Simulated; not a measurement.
Input (CCSD(T)/def2-TZVPPD):
A basis named .json is the Basis Set Exchange file of that set.

Input:
```yaml
crystal:
  periodic: [false, false, false]
  atoms:
    - {symbol: In, position_ang: [-0.00000000, 0.00000000, -0.00000000]}
    - {symbol: H, position_ang: [0.72485163, -0.48871366, 1.49348754]}
    - {symbol: H, position_ang: [-0.38147619, 1.66585159, -0.27234235]}
    - {symbol: H, position_ang: [-0.34337544, -1.17713793, -1.22114519]}
basis:
  gaussian:
    orbitals: def2-TZVPPD.json
total_charge: -1
magnetization: {spin_polarized: true, initial_magnetization: 1}
correlation: {method: ccsd_t, electrons: outside_noble_gas}
```

End of the output:

```
mean field evaluation 2: about -5193.9353 eV, gradient 1.0e1 eV
mean field evaluation 4: about -5194.7972 eV, gradient 1.2e0 eV
mean field evaluation 8: about -5194.8298 eV, gradient 5.4e-3 eV
mean field evaluation 16: about -5194.8264 eV, gradient 2.7e-1 eV
mean field evaluation 32: about -5194.8246 eV, gradient 3.3e-1 eV
mean field evaluation 64: about -5193.8594 eV, gradient 5.7e-3 eV
mean field evaluation 96: about -5192.7758 eV, gradient 5.8e-3 eV
mean field evaluation 128: about -5193.8594 eV, gradient 2.8e-4 eV
mean field evaluation 160: about -5192.7758 eV, gradient 3.9e-2 eV
mean field evaluation 192: about -5192.8028 eV, gradient 1.9e-1 eV
mean field -5194.82981871 eV, -190.9064746555 hartree, gradient 7.1e-6 eV, S^2 0.764426; 9 other end points of the search recorded, 0 dependent functions left out
determinant -5194.82981871 eV, -190.9064746555 hartree, with singles and doubles -5198.30384765 eV, -191.0341428641 hartree
determinant -5193.85936821 eV, -190.8708112574 hartree, with singles and doubles -5197.12493045 eV, -190.9908184562 hartree
determinant -5192.80272150 eV, -190.8319802071 hartree, with singles and doubles -5196.20475823 eV, -190.9570027510 hartree
determinant -5192.77584209 eV, -190.8309924068 hartree, with singles and doubles -5196.08023209 eV, -190.9524264997 hartree
determinant -5192.44725878 eV, -190.8189171929 hartree, with singles and doubles -5195.68761938 eV, -190.9379982488 hartree
9 core orbitals not correlated
reference -5194.82981871 eV, -190.9064746555 hartree; 4, 3 occupied and 94, 95 virtual orbitals, 778 factors
second order -2.70813216 eV of doubles, -0.00000000 eV of singles
coupled cluster: 0.50 GiB planned
cycle   1  -3.35150860 eV  change   -2.7e-1 eV  update   2.2e-2
cycle   2  -3.36064265 eV  change   -9.1e-3 eV  update   6.6e-3
cycle   3  -3.36342214 eV  change   -2.8e-3 eV  update   2.5e-3
cycle   4  -3.36424318 eV  change   -8.2e-4 eV  update   7.1e-4
cycle   5  -3.36440996 eV  change   -1.7e-4 eV  update   2.6e-4
cycle   6  -3.36440516 eV  change    4.8e-6 eV  update   7.9e-5
cycle   7  -3.36441720 eV  change   -1.2e-5 eV  update   2.5e-5
cycle   8  -3.36441982 eV  change   -2.6e-6 eV  update   8.0e-6
perturbative correction -0.07916912 eV, -0.0029094115 hartree
Total energy: -5198.27340765 eV, -191.0330242148 hartree
```

This state (charge -1, doublet) is run at the relaxed geometry of the species with charge 0 and multiplicity 1.
